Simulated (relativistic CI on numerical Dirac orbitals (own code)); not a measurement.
# Po VI: q coefficients

These numbers are calculated, not measured: Dirac-Coulomb-Breit CI, KLI orbitals optimised for each configuration, valence Slater integrals scaled by 0.85, P86 correlation energy added to each configuration, derivatives by finite differences, QED left out (own radial code, finite nucleus).

Configuration list (outside the closed core [Xe] 4f14): 5d10 6s, 5d10 6p, 5d10 6d, 5d9 6s2, 5d10 6f, 5d10 5f, 5d10 7s, 5d9 6s 5f. Levels of other configurations are missing.

With x = (α/α₀)² − 1 an excitation energy changes as ω = ω₀ + qx; K = 2q/ω₀ is the relative enhancement. Terms are leading LS components, so labels can repeat.

Lowest level 5d10 6s 2S_1/2.

| Level | ω₀ (cm⁻¹) | q (cm⁻¹) | K |
| --- | --- | --- | --- |
| 5d10 6p 2P°_1/2 | 97451 | 24860 | 0.51 |
| 5d10 6p 2P°_3/2 | 131888 | 72350 | 1.1 |
| 5d9 6s2 2D_5/2 | 190117 | -113700 | -1.2 |
| 5d9 6s2 2D_3/2 | 217728 | -87180 | -0.801 |
| 5d10 6d 2D_3/2 | 257460 | 76800 | 0.597 |
| 5d10 6d 2D_5/2 | 261700 | 81750 | 0.625 |
| 5d10 5f 2F°_7/2 | 273565 | 84260 | 0.616 |
| 5d10 5f 2F°_5/2 | 273735 | 84720 | 0.619 |
| 5d10 7s 2S_1/2 | 277344 | 54780 | 0.395 |
| 5d10 6f 2F°_5/2 | 381841 | 81710 | 0.428 |
| 5d10 6f 2F°_7/2 | 382135 | 81830 | 0.428 |
| 5d9 6s 5f 4P°_1/2 | 445377 | -26400 | -0.119 |
| 5d9 6s 5f 4P°_3/2 | 447937 | -25560 | -0.114 |
| 5d9 6s 5f 4P°_5/2 | 451900 | -25030 | -0.111 |
| 5d9 6s 5f 4H°_13/2 | 452363 | -27490 | -0.122 |
| 5d9 6s 5f 4H°_11/2 | 455110 | -26310 | -0.116 |
| 5d9 6s 5f 4H°_9/2 | 458126 | -25310 | -0.111 |
| 5d9 6s 5f 2P°_1/2 | 458191 | -23930 | -0.104 |
| 5d9 6s 5f 4F°_7/2 | 458231 | -27680 | -0.121 |
| 5d9 6s 5f 4F°_5/2 | 459328 | -26630 | -0.116 |
| 5d9 6s 5f 4F°_9/2 | 459681 | -27380 | -0.119 |
| 5d9 6s 5f 2D°_3/2 | 460153 | -26390 | -0.115 |
| 5d9 6s 5f 2P°_3/2 | 461445 | -23640 | -0.102 |

At this charge configurations can still be misplaced by up to about 7 % of their energy. Levels and lines within the n = 5 or 6 shells can be off by up to 10 % or somewhat more, and those that change n by about 2 %, since core polarisation is missing. Levels that differ in their count of f electrons can be misplaced by several ten thousand cm⁻¹, since the correlation energy of f electrons is missing or only estimated; rates across such gaps can be off by orders of magnitude.
